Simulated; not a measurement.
The geometry has C3v symmetry (within 0.05 Å) and had no frequency check at the DFT level, so a distortion to lower symmetry isn't ruled out.

Cartesian coordinates (Å):
```xyz
86

Al    -0.5887    -0.5913    -0.5904
N      0.5642     0.5593     0.5594
N     -1.6599    -1.6568     0.5685
N     -1.6555     0.5670    -1.6612
Al    -0.5484     1.6401     1.6363
N      0.5676    -1.6637    -1.6580
Al     1.6404    -0.5553     1.6389
Al     1.6440     1.6346    -0.5558
Al    -2.8312    -0.6308     1.6749
Al    -2.8267     1.6776    -0.6397
N     -1.5955     0.5282     2.7558
N     -1.5915     2.7586     0.5199
Al    -0.6393    -2.8300     1.6777
Al    -0.6307     1.6715    -2.8352
N      0.5236    -1.5975     2.7580
N      0.5310     2.7532    -1.6025
Al     1.6729    -2.8372    -0.6332
Al     1.6769    -0.6439    -2.8319
N      2.7569    -1.6034     0.5253
N      2.7603     0.5167    -1.5998
N     -3.8139     0.5352     0.5275
Al    -2.8210    -2.8153    -0.5035
Al    -2.8165    -0.5056    -2.8194
Al    -0.5076    -2.8226    -2.8159
Al    -0.6500    -0.6472     3.9340
Al    -0.6424     3.9328    -0.6565
N      0.5250    -3.8186     0.5336
N      0.5335     0.5226    -3.8186
N      0.6242     2.7473     2.7431
N      2.7499     0.6154     2.7454
N      2.7532     2.7420     0.6143
Al     3.9352    -0.6592    -0.6510
N     -3.8326    -1.6042    -1.6073
N     -1.6117    -3.8329    -1.6039
N     -1.6073    -1.6110    -3.8316
Al     1.7402     1.7358     3.9480
Al     1.7436     3.9483     1.7306
Al     3.9555     1.7300     1.7329
Al    -5.1015    -0.5442    -0.5526
Al    -0.5578    -5.1040    -0.5457
Al    -0.5491    -0.5578    -5.1033
N      0.5638     0.5624     4.9540
N      0.5691     4.9536     0.5547
N      4.9583     0.5523     0.5581
H     -3.6817    -1.3932     2.7925
H     -3.6725     2.7955    -1.4068
H     -2.2582     1.0783     3.3292
H     -2.2547     3.3340     1.0674
H     -1.4069    -3.6748     2.7961
H     -1.3935     2.7887    -3.6857
H      1.0707    -2.2620     3.3322
H      1.0800     3.3254    -2.2672
H      2.7887    -3.6895    -1.3962
H      2.7935    -1.4122    -3.6784
H      3.3299    -2.2674     1.0742
H      3.3348     1.0632    -2.2646
H     -4.4543     1.1118     1.1009
H     -3.7497    -3.7394     0.4134
H     -3.7411     0.4110    -3.7478
H      0.4065    -3.7525    -3.7415
H     -1.4502    -1.4427     5.0559
H     -1.4388     5.0542    -1.4566
H      1.0983    -4.4600     1.1092
H      1.1092     1.0954    -4.4604
H      0.0296     3.3482     3.3419
H      3.3483     0.0197     3.3456
H      3.3534     3.3400     0.0182
H      5.0550    -1.4611    -1.4479
H     -4.4530    -2.1916    -2.1943
H     -2.2005    -4.4519    -2.1909
H     -2.1957    -2.1985    -4.4505
H      2.6228     2.6168     4.9463
H      2.6265     4.9467     2.6112
H      4.9560     2.6108     2.6132
H     -5.9120     0.4791    -1.4949
H     -5.9171    -1.4823     0.4704
H      0.4633    -5.9204    -1.4852
H     -1.5003    -5.9140     0.4779
H      0.4718    -1.5014    -5.9153
H     -1.4883     0.4653    -5.9176
H     -0.0187     1.1189     5.6016
H      1.1200    -0.0230     5.5993
H     -0.0154     5.5997     1.1109
H      1.1253     5.6003    -0.0291
H      5.6051    -0.0317     1.1141
H      5.6044     1.1073    -0.0276
```
Charge 0, spin multiplicity 1.

### Question
What LUMO, HOMO and dipole moment does PBE-D3(BJ)/def2-SVP give?

### Answer

```json
{
  "LUMO": "-2.00 eV",
  "HOMO": "-5.41 eV",
  "dipole_moment": "5.022 e·Å"
}
```
